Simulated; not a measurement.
Task: The mean radii <r> (bohr) of the occupied orbitals of an atom or ion are listed with their occupations. Method: scalar-relativistic Kohn-Sham, r2SCAN, spin-polarised, spherical densities, finite nucleus; meta-GGA in the generalised Kohn-Sham scheme; Fermi nuclear charge, rms radius of each element as measured or else 0.836 A^(1/3) + 0.57 fm; computed with a radial shooting solver on a logarithmic mesh with Libxc functionals.

orbital  occ.      <r>
1s up       1  0.01520
2s up       1  0.06365
2s down     1  0.06378
2p up       3  0.05806
2p down     3  0.05816
3s up       1   0.1638
3s down     1   0.1641
3p up       3   0.1660
3p down     3   0.1662
3d up       5   0.1506
3d down     5   0.1506
4s up       1   0.3581
4s down     1   0.3586
4p up       3   0.3814
4p down     3   0.3819
4d up       5   0.3984
4d down     5   0.3984
4f up       7   0.4070
4f down     7   0.4070
5s up       1   0.7743
5s down     1   0.7756
5p up       3   0.8717
5p down     3   0.8728
5d up       5    1.075
5d down     5    1.072
6s up       1    1.862
6s down     1    1.861
6p up       3    2.332
6p down     2    2.348

Name the element and its charge.

Result: Z = 85, astatine, charge +1: At+ in 1s(up 1, down 0) 2s2 2p6 3s2 3p6 3d10 4s2 4p6 4d10 4f14 5s2 5p6 5d10 6s2 6p5. The 1s radius gives Z: for a bare nucleus <r> = (2 gamma + 1)/(2Z) with gamma = sqrt(1 - (Z/c)^2), 0.01511 bohr for Z = 85, and screening makes it slightly larger (0.01520 here). The occupations add up to 84, and the charge is Z minus that.

The run behind this needed 0.35 s on one thread (processor not recorded).
